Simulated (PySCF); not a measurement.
Cyclopropylboronic acid, C3H7BO2.
Bonds: O1–B2, B2–O3, B2–C4, C4–C5, C5–C6, C4–C6. Hydrogens: H7 on O1; H8 on O3; H9 on C4; H10, H11 on C5; H12, H13 on C6.

Method: PBE0-D3(BJ)/def2-SVP geometry optimisation, gas phase in PySCF; density fitting, grid level 1; the optimiser is geomeTRIC in internal coordinates, started from a GFN2-xTB structure with every atom displaced at random (about 0.01 Å).

At the end of the run (lengths in Å): C5–H10 1.093, C4–C5 1.517, C6–H13 1.093, O3–H8 0.963, B2–C4 1.560, C4–C6 1.516, O1–H7 0.961, B2–C4–C5 118.6°, C5–C4–C6 58.6°, O3–B2–C4 118.8°, O1–B2–O3 117.7°, O1–B2–C4–C5 143°, B2–C4–C5–C6 108°, B2–C4–C6–C5 -108°, H8–O3–B2–O1 0°.

Question: These geometries were met on the way; a selection of coordinates is given. Order them by energy above the end point, lowest first.
A. C5–H10 1.099, C4–C5 1.523, C6–H13 1.095, O3–H8 0.957, B2–C4 1.566, C4–C6 1.514, O1–H7 0.959, B2–C4–C5 117.5°, C5–C4–C6 58.4°, O3–B2–C4 118.5°, O1–B2–O3 118.1°, O1–B2–C4–C5 141°, B2–C4–C5–C6 111°, B2–C4–C6–C5 -105°, H8–O3–B2–O1 -14°
B. C5–H10 1.094, C4–C5 1.519, C6–H13 1.094, O3–H8 0.963, B2–C4 1.561, C4–C6 1.513, O1–H7 0.961, B2–C4–C5 117.9°, C5–C4–C6 58.6°, O3–B2–C4 118.9°, O1–B2–O3 117.7°, O1–B2–C4–C5 142°, B2–C4–C5–C6 109°, B2–C4–C6–C5 -107°, H8–O3–B2–O1 -6°
C. C5–H10 1.058, C4–C5 1.549, C6–H13 1.066, O3–H8 0.987, B2–C4 1.541, C4–C6 1.531, O1–H7 0.973, B2–C4–C5 119.7°, C5–C4–C6 57.7°, O3–B2–C4 119.6°, O1–B2–O3 117.1°, O1–B2–C4–C5 147°, B2–C4–C5–C6 110°, B2–C4–C6–C5 -108°, H8–O3–B2–O1 0°

Answer: B (0.006 eV), A (0.040 eV), C (0.100 eV).

```csv
step,E above end (eV),"rms distance from the end, all atoms (Å)",largest force (eV/Å),rms shift of all bonds from the end (Å)
2,0.006,0.030,0.116,0.001
1,0.040,0.086,0.382,0.004
0,0.100,0.042,1.834,0.019
```

Rows stand in the order of the answer.

Run time: the PBE0-D3(BJ)/def2-SVP geometry optimisation behind this (13 atoms in its input) needed 58 s of wall time on one thread of Arm Neoverse N1, with a peak memory of 0.51 GiB. The host was shared with other jobs, which can slow a run.
